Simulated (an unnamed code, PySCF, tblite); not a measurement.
Bond stretch in hexachlorodisiloxane, SMILES Cl[Si](Cl)(Cl)O[Si](Cl)(Cl)Cl (Cl6OSi2). The Si1–Cl9 bond (Si1 also carries Cl, Cl, O; Cl9 carries nothing else) is varied alone, starting from the PBE0/def2-TZVP optimised geometry.

- RKS-B3LYP/6-311+G** = restricted B3LYP/6-311+G**, spherical d (PySCF 2.14.0)
- UKS-PBE0 = unnamed code with unrestricted PBE0/cc-pVDZ
- GFN2-xTB, 300 K electronic temperature (tblite)
- RKS-B3LYP/6-31G* = restricted B3LYP/6-31G*, spherical d in PySCF
- RKS-B3LYP = restricted B3LYP/cc-pVDZ run with the unnamed code

Energies are in kcal/mol, each relative to the lowest point of its own curve near equilibrium.

```json
[
 {"R / Å": "1.67", "RKS-B3LYP/6-311+G**": "56.7", "UKS-PBE0": "60.9", "GFN2-xTB": "50.4", "RKS-B3LYP/6-31G*": "58.4", "RKS-B3LYP": "63.6"},
 {"R / Å": "1.77", "RKS-B3LYP/6-311+G**": "25.3", "UKS-PBE0": "27.6", "GFN2-xTB": "17.7", "RKS-B3LYP/6-31G*": "26.3", "RKS-B3LYP": "29.7"},
 {"R / Å": "1.89", "RKS-B3LYP/6-311+G**": "6.4", "UKS-PBE0": "7.2", "GFN2-xTB": "2.7", "RKS-B3LYP/6-31G*": "6.8", "RKS-B3LYP": "8.4"},
 {"R / Å": "1.96", "RKS-B3LYP/6-311+G**": "1.6", "UKS-PBE0": "1.9", "GFN2-xTB": "0.2", "RKS-B3LYP/6-31G*": "1.8", "RKS-B3LYP": "2.6"},
 {"R / Å": "2.02", "RKS-B3LYP/6-311+G**": "0.0", "UKS-PBE0": "0.0", "GFN2-xTB": "0.0", "RKS-B3LYP/6-31G*": "0.0", "RKS-B3LYP": "0.3"},
 {"R / Å": "2.10", "RKS-B3LYP/6-311+G**": "0.5", "UKS-PBE0": "0.3", "GFN2-xTB": "1.6", "RKS-B3LYP/6-31G*": "0.4", "RKS-B3LYP": "0.0"},
 {"R / Å": "2.14", "RKS-B3LYP/6-311+G**": "1.6", "UKS-PBE0": "1.4", "GFN2-xTB": "2.9", "RKS-B3LYP/6-31G*": "1.5", "RKS-B3LYP": "0.8"},
 {"R / Å": "2.26", "RKS-B3LYP/6-311+G**": "7.1", "UKS-PBE0": "7.3", "GFN2-xTB": "8.1", "RKS-B3LYP/6-31G*": "7.1", "RKS-B3LYP": "5.7"},
 {"R / Å": "2.47", "RKS-B3LYP/6-311+G**": "21.0", "UKS-PBE0": "22.4", "GFN2-xTB": "19.6", "RKS-B3LYP/6-31G*": "21.5", "RKS-B3LYP": "19.4"},
 {"R / Å": "2.67", "RKS-B3LYP/6-311+G**": "35.5", "UKS-PBE0": "38.4", "GFN2-xTB": "31.5", "RKS-B3LYP/6-31G*": "36.6", "RKS-B3LYP": "34.1"},
 {"R / Å": "2.98", "RKS-B3LYP/6-311+G**": "56.2", "UKS-PBE0": "61.4", "GFN2-xTB": "49.3", "RKS-B3LYP/6-31G*": "58.0", "RKS-B3LYP": "55.5"},
 {"R / Å": "3.31", "RKS-B3LYP/6-311+G**": "74.2", "UKS-PBE0": "80.7", "GFN2-xTB": "64.9", "RKS-B3LYP/6-31G*": "76.5", "RKS-B3LYP": "74.1"},
 {"R / Å": "3.75", "RKS-B3LYP/6-311+G**": "91.7", "UKS-PBE0": "93.9", "GFN2-xTB": "78.8", "RKS-B3LYP/6-31G*": "94.6", "RKS-B3LYP": "92.3"},
 {"R / Å": "4.29", "RKS-B3LYP/6-311+G**": "105.4", "UKS-PBE0": "101.0", "GFN2-xTB": "86.8", "RKS-B3LYP/6-31G*": "108.8", "RKS-B3LYP": "106.7"},
 {"R / Å": "4.93", "RKS-B3LYP/6-311+G**": "114.5", "UKS-PBE0": "104.0", "GFN2-xTB": "89.9", "RKS-B3LYP/6-31G*": "118.1", "RKS-B3LYP": "116.3"},
 {"R / Å": "5.88", "RKS-B3LYP/6-311+G**": "120.8", "UKS-PBE0": "105.1", "GFN2-xTB": "91.5", "RKS-B3LYP/6-31G*": "124.5", "RKS-B3LYP": "122.6"}
]
```

At the longest distance, 5.88 Å, RKS-B3LYP/6-31G* lies highest above its minimum (124.5 kcal/mol) and GFN2-xTB lowest (91.5 kcal/mol).

The restricted form behind RKS-B3LYP/6-311+G**, RKS-B3LYP/6-31G*, RKS-B3LYP keeps the bonding electrons paired and can't separate into open-shell fragments. The unrestricted determinant behind UKS-PBE0 is spin-contaminated at 3.31 to 5.88 Å (<S²> up to 1.0, against 0.00 for a pure singlet).
